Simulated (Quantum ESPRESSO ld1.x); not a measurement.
Results of a calculation; reference values are marked as such.
All-electron atom: Fm29+ in [Xe] 4f14 5d3 (the NIST ground configuration). Level of theory: Dirac Kohn-Sham, PBEsol, spin-unpolarised, spherical densities, point nucleus; open shells are shared between the two j in proportion to 2j + 1 (ld1.x of Quantum ESPRESSO 7.5).

Unscreened Slater integrals over Kohn-Sham orbitals (hartree). Large and small components are both included.

| integral | value |
|---|---|
| F0(5d5/2,5d5/2) | 1.3737 |
| F2(5d5/2,5d5/2) | 0.72739 |
| F4(5d5/2,5d5/2) | 0.50426 |
| F0(5d5/2,5d3/2) | 1.3905 |
| F2(5d5/2,5d3/2) | 0.73511 |
| G2(5d5/2,5d3/2) | 0.73159 |
| G4(5d5/2,5d3/2) | 0.50733 |
| F0(5d5/2,5p3/2) | 1.4157 |
| F2(5d5/2,5p3/2) | 0.75044 |
| G1(5d5/2,5p3/2) | 0.95048 |
| G3(5d5/2,5p3/2) | 0.60764 |
| F0(5d5/2,5p1/2) | 1.4771 |
| G3(5d5/2,5p1/2) | 0.56096 |
| F0(5d5/2,5s1/2) | 1.4877 |
| G2(5d5/2,5s1/2) | 0.67199 |
| F0(5d3/2,5d3/2) | 1.4082 |
| F2(5d3/2,5d3/2) | 0.74490 |
| F0(5d3/2,5p3/2) | 1.4347 |
| F2(5d3/2,5p3/2) | 0.76267 |
| G1(5d3/2,5p3/2) | 0.96749 |
| G3(5d3/2,5p3/2) | 0.61984 |
| F0(5d3/2,5p1/2) | 1.5002 |
| G1(5d3/2,5p1/2) | 0.93219 |
| F0(5d3/2,5s1/2) | 1.5114 |
| G2(5d3/2,5s1/2) | 0.71615 |
| F0(5p3/2,5p3/2) | 1.4639 |
| F2(5p3/2,5p3/2) | 0.78657 |
| F0(5p3/2,5p1/2) | 1.5346 |
| G2(5p3/2,5p1/2) | 0.75808 |
| F0(5p3/2,5s1/2) | 1.5468 |
| G1(5p3/2,5s1/2) | 0.97064 |
| F0(5p1/2,5p1/2) | 1.6243 |
| F0(5p1/2,5s1/2) | 1.6395 |
| G1(5p1/2,5s1/2) | 1.1296 |
| F0(5s1/2,5s1/2) | 1.6556 |

The calculation behind this took 0.82 s of wall time on one thread (processor not recorded).
